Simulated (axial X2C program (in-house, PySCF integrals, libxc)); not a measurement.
## NaFr⁺: from Re and ωe to a spectrum

A bond curve at the CCSD(T) level, with spin–orbit coupling, was computed with an in-house relativistic program for diatomic molecules (basis Fr dyall-cv3z [16s18p12d6f1g], Na dyall-cv3z [9s8p5d2f] (cores contracted in-house)) for the state Ω = 1/2 (⟨Sz⟩ = 0.50, ⟨Lz⟩ = 0.00 at HF). Its fit gives Re = 4.5424 Å, ωe = 66.9 cm⁻¹, ωexe = 0.238 cm⁻¹ and αe = 1.837e-04 cm⁻¹; the masses are 223.0197 and 22.9898 u. Two-component means X2C with spin–orbit coupling and atomic mean-field Coulomb and Gaunt terms.

Correlated methods: 9 electrons correlated (number of frozen shells: Fr 5 s, 4 p, 3 d, 1 f; Na 2 s, 1 p), 319 virtual spin orbitals or spinors in MP2, 79 natural virtuals in coupled cluster.

Problem. Find the reduced mass, Be and the force constant.

Solution. From the CCSD(T) values: μ = 20.8414 u. Be = 16.8576/(μ Re²) = 0.0392 cm⁻¹. k = 5.8918×10⁻⁷ μ ωe² = 0.055 mdyn/Å.

Problem. Estimate the centrifugal constant by the Kratzer relation.

Solution. D = 4Be³/ωe² = 5.38e-08 cm⁻¹.

Problem. Estimate De from a Morse curve and compare with the computed well depth of 0.426 eV to Fr+ + Na.

Solution. De(Morse) = ωe²/(4ωexe) = 0.583 eV against 0.426 eV computed, a ratio of 1.37. The extrapolation overshoots: the well softens faster than a Morse curve, or the lowest atomic limit lies below the one to which the curve heads.

Problem. A Morse curve ties αe to the other constants (Pekeris). How well does that hold?

Solution. αe(Morse) = 6Be²/ωe × (√(ωexe/Be) − 1) = 2.018e-04 cm⁻¹; the CCSD(T) curve gives 1.837e-04 cm⁻¹, a ratio of 1.10.

Problem. Where do the fundamental and the first overtone lie?

Solution. ν(1←0) = ωe − 2ωexe = 66.4 cm⁻¹; ν(2←0) = 2ωe − 6ωexe = 132.4 cm⁻¹.

Occupations by symmetry block were frozen at the best pattern of an incomplete PBE0 search. Dissociation energies refer to the lowest single-determinant-based atoms at the same level and basis. CCSD and (T) use frozen natural virtuals with an MP2 correction for the truncation; (T) itself is uncorrected, so its De runs slightly low. With the outer-core shells frozen, correlated bond lengths of heavy atoms tend to come out a few hundredths of an ångström too long.

Run time: the calculation behind this (2 atoms in its input) took 27 s of wall time on one thread of Arm Neoverse V1. The host was shared with other jobs, which can slow a run.
